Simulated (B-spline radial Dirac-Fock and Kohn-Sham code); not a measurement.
## Form factor and incoherent scattering function of Rf⁸⁵⁺

System: rutherfordium as Rf⁸⁵⁺, [Ar] 3d1 (predicted ground configuration).

Model: Dirac-Fock orbitals of the configuration average with a finite nucleus. Program: a B-spline atomic structure program. f₀ is the Fourier transform of the spherical electron density, S the Waller-Hartree incoherent function, and s = sin θ/λ. The electron scattering factor follows from the Mott-Bethe formula f_e = 0.023934 Å⁻¹·(Z − f₀)/s².

| s (Å⁻¹) | f₀ | S | f_e (Å) |
| --- | --- | --- | --- |
| 0 | 19.000 | 0.000 | – |
| 0.05 | 18.997 | 0.003 | 813.785 |
| 0.1 | 18.988 | 0.013 | 203.468 |
| 0.15 | 18.973 | 0.030 | 90.446 |
| 0.2 | 18.951 | 0.053 | 50.889 |
| 0.25 | 18.924 | 0.083 | 32.579 |
| 0.3 | 18.891 | 0.119 | 22.633 |
| 0.35 | 18.852 | 0.162 | 16.636 |
| 0.4 | 18.807 | 0.211 | 12.744 |
| 0.45 | 18.756 | 0.266 | 10.075 |
| 0.5 | 18.699 | 0.327 | 8.166 |
| 0.6 | 18.569 | 0.467 | 5.680 |
| 0.7 | 18.417 | 0.629 | 4.180 |
| 0.8 | 18.245 | 0.812 | 3.207 |
| 0.9 | 18.052 | 1.013 | 2.540 |
| 1 | 17.841 | 1.232 | 2.062 |
| 1.1 | 17.612 | 1.467 | 1.709 |
| 1.2 | 17.366 | 1.715 | 1.440 |
| 1.4 | 16.832 | 2.244 | 1.064 |
| 1.6 | 16.248 | 2.806 | 0.820 |
| 1.8 | 15.628 | 3.387 | 0.653 |
| 2 | 14.981 | 3.975 | 0.533 |
| 2.5 | 13.323 | 5.419 | 0.347 |
| 3 | 11.726 | 6.756 | 0.245 |
| 3.5 | 10.294 | 7.950 | 0.183 |
| 4 | 9.084 | 8.995 | 0.142 |
| 5 | 7.338 | 10.681 | 0.093 |
| 6 | 6.273 | 11.932 | 0.065 |

f₀ starts at the number of electrons, 19, and has fallen to half at s ≈ 3.83 Å⁻¹. The sum of ⟨r²⟩ over the electrons is 0.1653 bohr². For an ion f_e diverges as s goes to zero, because of the net charge.

Values without a named source are computed, but for edge energies of neutral atoms, which are taken from tables.
